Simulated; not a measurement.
The gradient vanishes at this geometry of PbH4 (point group D4h).

```xyz
5

Pb     0.0000     0.0000     0.0000
H      1.8633     0.0000     0.0000
H      0.0000     1.8633     0.0000
H     -1.8633     0.0000     0.0000
H      0.0000    -1.8633     0.0000
```
Charge 0, spin multiplicity 1.

Q: Is this stationary point a minimum or a saddle point for CAM-B3LYP/def2-TZVP with def2 ECPs, restricted? Give the evidence from the Hessian.

A: First-order saddle, 2439i cm⁻¹. Modes (cm⁻¹): 2439i, 637, 778, 778, 1006, 1216, 1508, 1508, 1670. The lowest imaginary mode moves mainly H2, H3, H4, H5. Stepping along it and relaxing lowers the energy by 79.9 kcal/mol: the bonds are kept, in a shape that is tetrahedral (that point against this one: H–Pb 1.75 against 1.86 Å; sorted bond angles differing by up to 70°), and the point group is then Td (minimum). Another start of this set ends 4.18 kcal/mol lower than the final point (H2Pb + H2, closest contact Pb···H 2.57 Å; Cs). Spin–orbit coupling is left out, which matters for heavy atoms.
